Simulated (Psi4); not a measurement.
Input for Psi4:
```
memory 2 GB

molecule {
0 1
C    -0.00144414    0.73000800   -0.35995311
O    -0.00748305    0.00189188    0.82965293
C     0.00790651   -0.73164183   -0.35653572
H     0.91359944    1.26850639   -0.57927564
H    -0.91922625    1.25674262   -0.59577996
H    -0.90305435   -1.27117243   -0.58986961
H     0.92977134   -1.25940866   -0.57336529
}

set {
  basis cc-pvqz
}

energy('cam-b3lyp')
print_variables()
```

Problem. What does this run give for the total energy, dipole moment, nuclear repulsion energy, number of basis functions?

Solution. 
```json
{
 "total_energy": "-153.787672 Ha",
 "dipole_moment": "1.83 D",
 "nuclear_repulsion_energy": "76.2985 Eh",
 "number_of_basis_functions": "285"
}
```
